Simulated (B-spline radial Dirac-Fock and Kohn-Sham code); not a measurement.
Elastic electron scattering at 500 eV, Er to Am

Model: relativistic (Dirac) partial waves in the static field of the Dirac-Fock atom with Furness-McCarthy exchange, without polarisation or absorption potentials. Program: a radial finite-basis atomic code. σ_tr1 and σ_tr2 weight the cross section with 1 − P₁ and 1 − P₂ of cos θ; "backward" is the share scattered beyond 90°.

| Z | element | σ (a₀²) | σ_tr1 (a₀²) | σ_tr2 (a₀²) | backward (%) | dσ/dΩ at 90° (a₀²/sr) |
| --- | --- | --- | --- | --- | --- | --- |
| 68 | Er | 14.9 | 3.85 | 4.06 | 11 | 0.239 |
| 69 | Tm | 14.6 | 3.76 | 4.03 | 11 | 0.267 |
| 70 | Yb | 14.2 | 3.66 | 4.00 | 11 | 0.294 |
| 71 | Lu | 14.8 | 3.65 | 4.08 | 10 | 0.319 |
| 72 | Hf | 14.9 | 3.64 | 4.14 | 10 | 0.346 |
| 73 | Ta | 14.9 | 3.63 | 4.21 | 10 | 0.373 |
| 74 | W | 14.7 | 3.62 | 4.27 | 10 | 0.400 |
| 75 | Re | 14.5 | 3.61 | 4.32 | 10 | 0.428 |
| 76 | Os | 14.3 | 3.60 | 4.37 | 10 | 0.454 |
| 77 | Ir | 14.0 | 3.59 | 4.40 | 10 | 0.479 |
| 78 | Pt | 12.9 | 3.54 | 4.38 | 11 | 0.503 |
| 79 | Au | 12.7 | 3.53 | 4.40 | 12 | 0.522 |
| 80 | Hg | 13.2 | 3.55 | 4.48 | 11 | 0.539 |
| 81 | Tl | 14.8 | 3.59 | 4.59 | 10 | 0.553 |
| 82 | Pb | 15.7 | 3.64 | 4.71 | 9.7 | 0.566 |
| 83 | Bi | 16.3 | 3.69 | 4.83 | 9.5 | 0.577 |
| 84 | Po | 16.6 | 3.74 | 4.95 | 9.5 | 0.586 |
| 85 | At | 16.7 | 3.79 | 5.07 | 9.6 | 0.592 |
| 86 | Rn | 16.6 | 3.85 | 5.18 | 9.8 | 0.595 |
| 87 | Fr | 20.2 | 3.95 | 5.36 | 8.3 | 0.600 |
| 88 | Ra | 22.8 | 4.05 | 5.55 | 7.6 | 0.603 |
| 89 | Ac | 23.2 | 4.15 | 5.72 | 7.6 | 0.602 |
| 90 | Th | 23.0 | 4.24 | 5.87 | 7.8 | 0.598 |
| 91 | Pa | 21.6 | 4.19 | 5.79 | 8.4 | 0.572 |
| 92 | U | 20.9 | 4.19 | 5.79 | 8.7 | 0.549 |
| 93 | Np | 20.1 | 4.19 | 5.78 | 9.1 | 0.521 |
| 94 | Pu | 18.6 | 4.11 | 5.65 | 9.7 | 0.479 |
| 95 | Am | 17.9 | 4.08 | 5.61 | 10 | 0.444 |

Values without a named source are computed, but for edge energies of neutral atoms, which are taken from tables.
